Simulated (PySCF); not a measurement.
## Partial charges of Pd(AsH3)2(CO)2

Compound: Pd(AsH3)2(CO)2, C₂H₆As₂O₂Pd (singlet state).
Cartesian coordinates in Å at the PBE0-D3(BJ)/def2-SVP level; atoms count from 1:
```
atom  x, y, z in Å
Pd1   -0.7013    0.0044   -0.4535
As2   -0.4431    0.0001    2.0607
H3     0.2359   -1.1281    2.8196
H4    -1.6764    0.0168    2.9451
H5     0.2723    1.1010    2.8266
As6    1.7136   -0.0032   -1.1794
H7     2.6712   -1.1354   -0.8455
H8     2.6999    1.0932   -0.8112
H9     2.0549    0.0133   -2.6579
C10   -1.4758    1.7054   -1.0025
O11   -1.9400    2.6860   -1.3588
C12   -1.4645   -1.7080   -0.9869
O13   -1.9161   -2.6975   -1.3341
```

Density: PBE0/pcSseg-1 (def2-TZVP on Pd) (PySCF); schemes: Mulliken and ESP-fitted. Isolated species at its PBE0-D3(BJ)/def2-SVP geometry, gas phase. Atoms past krypton carry effective core potentials; spin–orbit coupling is left out. The calculation is non-relativistic apart from the core potentials, for arsenic too.

Q: Atoms with like bonding are taken together and averaged. At which atom do the 2 schemes differ most?

A: At Pd1: from -0.782 (ESP-fitted) to -0.120 e (Mulliken), 0.662 e apart.

Q: Do the Mulliken and ESP-fitted schemes agree on where the charge is highest?

A: All schemes agree: Mulliken C10/C12 (+0.156); ESP-fitted C10/C12 (+0.359).

Q: Give the atomic charges in each scheme.

A: In e; atoms taken as equivalent share a row and are averaged (×n: the atom named and its like, n in all):

| atom | environment | Mulliken | ESP-fitted |
| --- | --- | --- | --- |
| Pd1 | palladium bonded to 2 As and 2 C | -0.120 | -0.782 |
| As2/As6 | arsenic bonded to Pd and 3 H | -0.090 | +0.352 |
| H3 (×6) | hydrogen on As2 | +0.069 | -0.032 |
| C10/C12 | carbon bonded to O and Pd | +0.156 | +0.359 |
| O11/O13 | oxygen bonded to C | -0.212 | -0.224 |

Mean size of the charges over all atoms: ESP-fitted 0.219 e, Mulliken 0.111 e. Each set sums to the total charge, 0, to within 0.001 e. The Mulliken scheme counts on each atom the diagonal of the density matrix times the overlap matrix over that atom's basis functions.

Q: Sum the charges by element, for elements with more than one atom.

A: 
| element | atoms | Mulliken | ESP-fitted |
| --- | --- | --- | --- |
| As | 2 | -0.181 | +0.703 |
| H | 6 | +0.411 | -0.191 |
| C | 2 | +0.312 | +0.718 |
| O | 2 | -0.424 | -0.448 |

Q: How many electrons does the Mulliken scheme count on C10?

A: Its own charge is +0.155 e, so Z − q = 5.845.

Time and hardware: the PBE0/pcSseg-1 Pd:def2-TZVP NMR shielding run behind this (13 atoms in its input) needed 38 s on one thread of AMD EPYC 9B45, with a peak memory of 1.4 GiB. The host was shared with other jobs, which can slow a run.
